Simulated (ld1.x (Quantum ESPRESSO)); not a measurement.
Pu PAW: all-electron and pseudo phase curves

ld1.x (Quantum ESPRESSO) 7.5 input, shortened:

```
&input
   title='Pu', zed=94., rel=1, dft='BP', iswitch=3,
   config='[Rn] 5f6 6d0 7s0 7p0'
 /
 &inputp
   pseudotype=3, lpaw=.true., tm=.true., lloc=-1, rcloc=3.60,
   nlcc=.true., rcore=1.15,
   which_augfun='BESSEL', rmatch_augfun=1.15
 /
8
7S  1  0   0.00   0.00  2.15  2.95  0.0
7S  1  0   0.00   3.90  2.15  2.95  0.0
7P  2  1   0.00   0.00  3.45  3.80  0.0
7P  2  1   0.00   4.10  3.45  3.80  0.0
6D  3  2   0.00   0.00  2.05  2.55  0.0
6D  3  2   0.00   0.05  2.05  2.55  0.0
5F  4  3   6.00   0.00  1.10  1.35  0.0
5F  4  3   0.00   2.10  1.10  1.35  0.0
 &test
   configts(1)='5f6 6d0 7s0 7p0'
 /
```

The phase is arctan(r·u′/u) with u = r·R(r), unwrapped; energies in Ry, scanned from -3 to 5 Ry. A pole is an energy at which the radial function vanishes at the test radius. The pseudo phase is shifted by a multiple of π to meet the all-electron one at the reference energy, and phase errors are pseudo minus all-electron; the curves can meet again beyond the range given. Levels narrower than the energy grid can be missing from the lists of poles.

| channel | radius (bohr) | reference energy (Ry) | poles, all-electron | poles, pseudo | unbroken range about the reference energy with phases within 0.05 rad | phase error 1 Ry above the reference energy (rad) |
| --- | --- | --- | --- | --- | --- | --- |
| s | 4.11 | -1.06 | -0.50, 3.23 | -0.57, 3.00 | -1.1 to -0.1 | -0.052 |
| p | 4.11 | -0.69 | -2.62, 0.45, 4.54 | 0.35, 3.84, 4.57 | -2.5 to 1.1 | -0.020 |
| d | 4.11 | -0.97 | -0.76, 2.01 | -0.76, 2.01 | below 3.7 | +0.000 |
| f | 4.11 | -1.12 | -1.11, 1.06, 4.38 | -1.11, 1.07, 4.46 | the whole range | +0.015 |

The ghost test of this file was not conclusive. Its overlap operator is not positive definite in a basis up to 400 Ry (lowest eigenvalue s -1.53), so the file is unfit for use: the generalised eigenproblem breaks down once the basis is large enough, and its test numbers describe a broken file.

Phases in the f channel:

| E (Ry) | all-electron | pseudo |
| --- | --- | --- |
| -3.00 | 1.420 | 1.420 |
| -2.76 | 1.412 | 1.412 |
| -2.52 | 1.404 | 1.404 |
| -2.28 | 1.393 | 1.393 |
| -2.04 | 1.380 | 1.380 |
| -1.80 | 1.364 | 1.364 |
| -1.56 | 1.340 | 1.340 |
| -1.32 | 1.296 | 1.297 |
| -1.08 | -1.713 | -1.713 |
| -0.84 | -1.861 | -1.861 |
| -0.60 | -1.948 | -1.947 |
| -0.36 | -2.104 | -2.100 |
| -0.12 | -2.524 | -2.508 |
| 0.12 | -3.664 | -3.636 |
| 0.36 | -4.329 | -4.320 |
| 0.60 | -4.546 | -4.542 |
| 0.84 | -4.650 | -4.648 |
| 1.08 | -4.717 | -4.715 |
| 1.32 | -4.771 | -4.770 |
| 1.56 | -4.825 | -4.824 |
| 1.80 | -4.891 | -4.891 |
| 2.04 | -4.998 | -4.998 |
| 2.28 | -5.243 | -5.242 |
| 2.52 | -6.171 | -6.158 |
| 2.76 | -7.281 | -7.270 |
| 3.00 | -7.572 | -7.565 |
| 3.24 | -7.684 | -7.679 |
| 3.48 | -7.745 | -7.740 |
| 3.72 | -7.785 | -7.780 |
| 3.96 | -7.814 | -7.809 |
| 4.20 | -7.838 | -7.832 |
| 4.44 | -7.859 | -7.852 |
| 4.68 | -7.880 | -7.871 |
| 4.92 | -7.900 | -7.889 |

Run time: the run behind this took 2.2 s of wall time on one thread (processor not recorded).
